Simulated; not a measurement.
Excited configurations of Am I: one electron is placed in a higher orbital outside [Rn] 5f7 7s1. The ground configuration is [Rn] 5f7 7s2. All-electron calculation, scalar-relativistic Kohn-Sham, PBE, spin-polarised, spherical densities, finite nucleus; open shells are filled with parallel spins first (spin-orbit coupling, left out, can overturn this in heavy ions); Fermi nuclear charge, rms radius 5.9048 fm. Program: a radial shooting solver on a logarithmic mesh with Libxc functionals. Excitation = E - E(ground); binding = E(ion) - E, where the ion is the core of charge +1; n* = 1/sqrt(2 binding) in atomic units, and the quantum defect is n - n*.

outer orbital  excitation (eV)  binding (eV)     n*  quantum defect  eigenvalue (eV)  <r> (bohr)
6d                       1.671         4.147  1.811           4.189           -1.356       3.721
6f                       4.836         0.982  3.723           2.277           -0.471       16.23
7p                       2.234         3.583  1.949           5.051           -1.887       5.743
7d                       4.287         1.530  2.982           4.018           -0.790       11.63
7f                       5.119         0.698  4.415           2.585           -0.404       27.37

The Delta-SCF ionisation energy is 5.818 eV (NIST Atomic Spectra Database: 5.974 eV, measured). Self-interaction in the functional shifts the binding energies and quantum defects, so they are the method's values and not measured ones. Open shells are spherical and high-spin; term and fine-structure splittings are not resolved. Spin-orbit splitting is averaged out at the scalar-relativistic level.

Run times: 7 timed runs behind this took 0.45 to 0.76 s of wall time each (median 0.47 s), on one thread (processor not recorded).
